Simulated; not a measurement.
The numbers below are computed, except where a source is named.
Task: All-electron atom: Lr2+ in [Hg] 5f14 6p5 7s1 6f1 (not the ground configuration). Level of theory: scalar-relativistic Kohn-Sham, r2SCAN, spin-polarised, spherical densities, finite nucleus; open shells are filled with parallel spins first (spin-orbit coupling, left out, can overturn this in heavy ions); meta-GGA in the generalised Kohn-Sham scheme; Fermi nuclear charge, rms radius 5.95 fm (estimated from 0.836 A^(1/3) + 0.57 fm) (a radial shooting solver on a logarithmic mesh with Libxc functionals). Some entries of the table are withheld. Estimate them.

orbital,occ.,eigenvalue (hartree),<r> (bohr)
1s up,1,-5656.970,0.01142
1s down,1,-5656.967,0.01142
2s up,1,-1109.132,0.04789
2s down,1,-1109.131,0.04789
2p up,3,-878.5663,0.04633
2p down,3,-878.5642,0.04633
3s up,1,-291.0789,0.1240
3s down,1,-291.0780,0.1240
3p up,3,-228.4936,0.1311
3p down,3,-228.4927,0.1311
3d up,5,-183.3796,0.1202
3d down,5,-183.3783,0.1202
4s up,1,-79.83927,0.2657
4s down,1,-79.83626,0.2657
4p up,3,-59.45278,0.2913
4p down,3,-59.44978,0.2913
4d up,5,-42.17129,0.3010
4d down,5,-42.16795,0.3010
4f up,7,-25.06277,0.2898
4f down,7,-25.05969,0.2898
5s up,1,-19.42285,0.5373
5s down,1,-19.41539,0.5374
5p up,3,-12.87409,0.6116
5p down,3,-12.86896,0.6116
5d up,5,-6.86272,0.7029
5d down,5,-6.85631,0.7023
6s up,1,-3.59134,1.170
6s down,1,-3.55065,1.166
6p up,3,-2.03658,1.466
6p down,2,-1.98449,1.458
5f up,7,-1.37731,(1)
5f down,7,-1.35834,(2)
7s up,1,-0.83408,2.821
7s down,0,-0.74689,2.798
6f up,1,-0.23620,5.373

Result: 
(1) 5f up <r> (bohr): 0.9721
(2) 5f down <r> (bohr): 0.9640

The calculation behind this took 0.31 s of wall time on one thread (processor not recorded).
